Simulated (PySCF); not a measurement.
Isomers of C6H15P.

All values: PBE0/pcSseg-1 (PySCF) at GFN2-xTB geometries, gas phase, one conformer each.

Problem. Rank by the lowest Hirshfeld charge on any atom, highest value first.
A. `C=C[PH](C)(C)CC`
B. `[CH3:1][CH2:2][CH2:3][CH2:4][P:5]([CH3:6])[CH3:7]` with C1–C2–C3–C4 180°, C2–C3–C4–P5 -177°, C3–C4–P5–C6 -177°
C. `[CH3:1][CH2:2][P:3]([CH2:4][CH3:5])[CH2:6][CH3:7]` with C1–C2–P3–C4 178°, C2–P3–C4–C5 79°, C2–P3–C6–C7 178°

Solution. C (-0.121 e), B (-0.168 e), A (-0.211 e).

Problem. Rank by HOMO–LUMO gap, lowest first.
A. `[CH3:1][CH2:2][P:3]([CH2:4][CH3:5])[CH2:6][CH3:7]` with C1–C2–P3–C4 178°, C2–P3–C4–C5 79°, C2–P3–C6–C7 178°
B. `[CH3:1][CH2:2][CH2:3][CH2:4][P:5]([CH3:6])[CH3:7]` with C1–C2–C3–C4 180°, C2–C3–C4–P5 -177°, C3–C4–P5–C6 -177°
C. `[CH3:1][CH2:2][PH:3][CH2:4][CH:5]([CH3:6])[CH3:7]` with C1–C2–P3–C4 166°, C2–P3–C4–C5 175°, P3–C4–C5–C6 59°
D. `CP(C=C)(C)(C)C`
E. `C=C[PH](C)(C)CC`

Solution. E (5.33 eV), D (5.67 eV), C (7.51 eV), A (7.67 eV), B (7.84 eV).

Problem. Rank by LUMO energy, lowest first.
A. `[CH3:1][CH2:2][P:3]([CH2:4][CH3:5])[CH2:6][CH3:7]` with C1–C2–P3–C4 178°, C2–P3–C4–C5 79°, C2–P3–C6–C7 178°
B. `C=CP(C)(C)(C)C`
C. `[CH3:1][CH2:2][CH2:3][CH2:4][P:5]([CH3:6])[CH3:7]` with C1–C2–C3–C4 180°, C2–C3–C4–P5 -177°, C3–C4–P5–C6 -177°
D. `C=C[PH](C)(C)CC`
E. `[CH3:1][CH2:2][PH:3][CH2:4][CH:5]([CH3:6])[CH3:7]` with C1–C2–P3–C4 166°, C2–P3–C4–C5 175°, P3–C4–C5–C6 59°
F. `[CH3:1][CH2:2][CH2:3][CH2:4][PH:5][CH2:6][CH3:7]` with C1–C2–C3–C4 180°, C2–C3–C4–P5 -176°, C3–C4–P5–C6 -79°, C4–P5–C6–C7 -164°

Solution. D (-0.46 eV), B (0.03 eV), E (0.82 eV), F (0.98 eV), A (1.22 eV), C (1.39 eV).

All values together:

```json
{"SMILES": "CCCCP(C)C", "μ (D)": "1.24", "HOMO (eV)": "-6.44", "LUMO (eV)": "1.39", "lowest IAO charge (e)": "-0.610 (C)", "highest IAO charge (e)": "+0.493 (P)", "lowest Hirshfeld charge (e)": "-0.168 (C)", "highest Hirshfeld charge (e)": "+0.146 (P)"}
{"SMILES": "CCCCPCC", "μ (D)": "1.36", "HOMO (eV)": "-6.74", "LUMO (eV)": "0.98", "lowest IAO charge (e)": "-0.424 (C)", "highest IAO charge (e)": "+0.321 (P)", "lowest Hirshfeld charge (e)": "-0.120 (C)", "highest Hirshfeld charge (e)": "+0.104 (P)"}
{"SMILES": "CCP(CC)CC", "μ (D)": "1.23", "HOMO (eV)": "-6.45", "LUMO (eV)": "1.22", "lowest IAO charge (e)": "-0.427 (C)", "highest IAO charge (e)": "+0.461 (P)", "lowest Hirshfeld charge (e)": "-0.121 (C)", "highest Hirshfeld charge (e)": "+0.150 (P)"}
{"SMILES": "CPCC(C)(C)C", "μ (D)": "1.22", "HOMO (eV)": "-6.70", "LUMO (eV)": "0.85", "lowest IAO charge (e)": "-0.602 (C)", "highest IAO charge (e)": "+0.329 (P)", "lowest Hirshfeld charge (e)": "-0.165 (C)", "highest Hirshfeld charge (e)": "+0.121 (P)"}
{"SMILES": "CCCPC(C)C", "μ (D)": "1.31", "HOMO (eV)": "-6.75", "LUMO (eV)": "0.84", "lowest IAO charge (e)": "-0.424 (C)", "highest IAO charge (e)": "+0.310 (P)", "lowest Hirshfeld charge (e)": "-0.123 (C)", "highest Hirshfeld charge (e)": "+0.108 (P)"}
{"SMILES": "CCC(C)(C)PC", "μ (D)": "1.28", "HOMO (eV)": "-6.57", "LUMO (eV)": "0.86", "lowest IAO charge (e)": "-0.606 (C)", "highest IAO charge (e)": "+0.311 (P)", "lowest Hirshfeld charge (e)": "-0.166 (C)", "highest Hirshfeld charge (e)": "+0.115 (P)"}
{"SMILES": "C=CP(C)(C)(C)C", "μ (D)": "0.30", "HOMO (eV)": "-5.64", "LUMO (eV)": "0.03", "lowest IAO charge (e)": "-0.724 (C)", "highest IAO charge (e)": "+1.232 (P)", "lowest Hirshfeld charge (e)": "-0.218 (C)", "highest Hirshfeld charge (e)": "+0.393 (P)"}
{"SMILES": "CCPCC(C)C", "μ (D)": "1.29", "HOMO (eV)": "-6.69", "LUMO (eV)": "0.82", "lowest IAO charge (e)": "-0.425 (C)", "highest IAO charge (e)": "+0.310 (P)", "lowest Hirshfeld charge (e)": "-0.125 (C)", "highest Hirshfeld charge (e)": "+0.120 (P)"}
{"SMILES": "CP(C)C(C)(C)C", "μ (D)": "1.25", "HOMO (eV)": "-6.32", "LUMO (eV)": "1.28", "lowest IAO charge (e)": "-0.610 (C)", "highest IAO charge (e)": "+0.468 (P)", "lowest Hirshfeld charge (e)": "-0.169 (C)", "highest Hirshfeld charge (e)": "+0.149 (P)"}
{"SMILES": "C=C[PH](C)(C)CC", "μ (D)": "0.12", "HOMO (eV)": "-5.79", "LUMO (eV)": "-0.46", "lowest IAO charge (e)": "-0.714 (C)", "highest IAO charge (e)": "+1.131 (P)", "lowest Hirshfeld charge (e)": "-0.211 (C)", "highest Hirshfeld charge (e)": "+0.339 (P)"}
{"SMILES": "CCPC(C)(C)C", "μ (D)": "1.32", "HOMO (eV)": "-6.66", "LUMO (eV)": "0.83", "lowest IAO charge (e)": "-0.425 (C)", "highest IAO charge (e)": "+0.304 (P)", "lowest Hirshfeld charge (e)": "-0.123 (C)", "highest Hirshfeld charge (e)": "+0.109 (P)"}
```

Conformers: `[CH3:1][CH2:2][CH2:3][CH2:4][P:5]([CH3:6])[CH3:7]` with C1–C2–C3–C4 180°, C2–C3–C4–P5 -177°, C3–C4–P5–C6 -177°; `[CH3:1][CH2:2][CH2:3][CH2:4][PH:5][CH2:6][CH3:7]` with C1–C2–C3–C4 180°, C2–C3–C4–P5 -176°, C3–C4–P5–C6 -79°, C4–P5–C6–C7 -164°; `[CH3:1][CH2:2][P:3]([CH2:4][CH3:5])[CH2:6][CH3:7]` with C1–C2–P3–C4 178°, C2–P3–C4–C5 79°, C2–P3–C6–C7 178°; `[CH3:1][PH:2][CH2:3][C:4]([CH3:5])([CH3:6])[CH3:7]` with C1–P2–C3–C4 -177°; `[CH3:1][CH2:2][CH2:3][PH:4][CH:5]([CH3:6])[CH3:7]` with C1–C2–C3–P4 178°, C2–C3–P4–C5 168°, C3–P4–C5–C6 -161°; `[CH3:1][CH2:2][C:3]([CH3:4])([CH3:5])[PH:6][CH3:7]` with C1–C2–C3–C4 63°, C2–C3–P6–C7 -65°; `[CH3:1][CH2:2][PH:3][CH2:4][CH:5]([CH3:6])[CH3:7]` with C1–C2–P3–C4 166°, C2–P3–C4–C5 175°, P3–C4–C5–C6 59°; `[CH3:1][CH2:2][PH:3][C:4]([CH3:5])([CH3:6])[CH3:7]` with C1–C2–P3–C4 -172°.

Timing: 11 timed runs behind this (PBE0/pcSseg-1 NMR shielding; inputs of 22 atoms) took 28 s to 1.9 min of wall time each (median 56 s), on one thread of Arm Neoverse N1 or Arm Neoverse V2 (where recorded). Some hosts were shared, so the times are rough.
